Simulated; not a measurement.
Reaction (ligand exchange at the Si–C bond): `F[SiH2]C(F)[SiH3]` + CH₃NH₂ → `CN[SiH3]` + `FC[SiH2]F`

Program: an electronic-structure code. Geometries: PBE0-D4/def2-TZVP. ΔE: electronic, gas phase. CCSD(T)/CBS is the MP2 limit (def2-TZVPP, def2-QZVPP) plus CCSD(T) − MP2 in def2-TZVPP, frozen cores. Functionals use def2-TZVPP. B3LYP here is the variant with VWN-RPA as its local correlation; programs differ in this. One conformer a species, not always the lowest.

| level | ΔE (eV) |
| --- | --- |
| PBE-D4 | -0.50 |
| PBE0-D4 | -0.55 |
| B2PLYP | -0.63 |
| B3LYP | -0.62 |

(1) What does CCSD(T)/CBS give? (Best estimate.)

Largest T1 diagnostic among the species: 0.012.

## Answers

(1) The program gave: -0.58 eV. The listed levels differ from it by 0.08, 0.03, -0.05, -0.04 eV.

In def2-TZVPP, CCSD(T) changes the Hartree–Fock value by +0.14 eV (the triples alone add +0.02 eV) and MP2 changes it by +0.10 eV. From PBE to PBE0 (25 % exact exchange), in def2-TZVPP and without D4, ΔE moves by −0.05 eV.

CCSD(T)/CBS has its own doubt, a few kJ/mol and more with outer-core shells, so smaller differences from it don't rank the levels.

Wall-clock times of runs on species here (7 to 11 atoms): PBE-D4/def2-TZVPP single point (4 runs), 1.1 to 4.6 s each on 2 to 4 threads; PBE0-D4/def2-TZVP vibrational analysis (3 runs), 25 s to 2.8 min each on 2 threads. The processor was Arm Neoverse V1 (where recorded). Some hosts were shared, and the program was a development build.
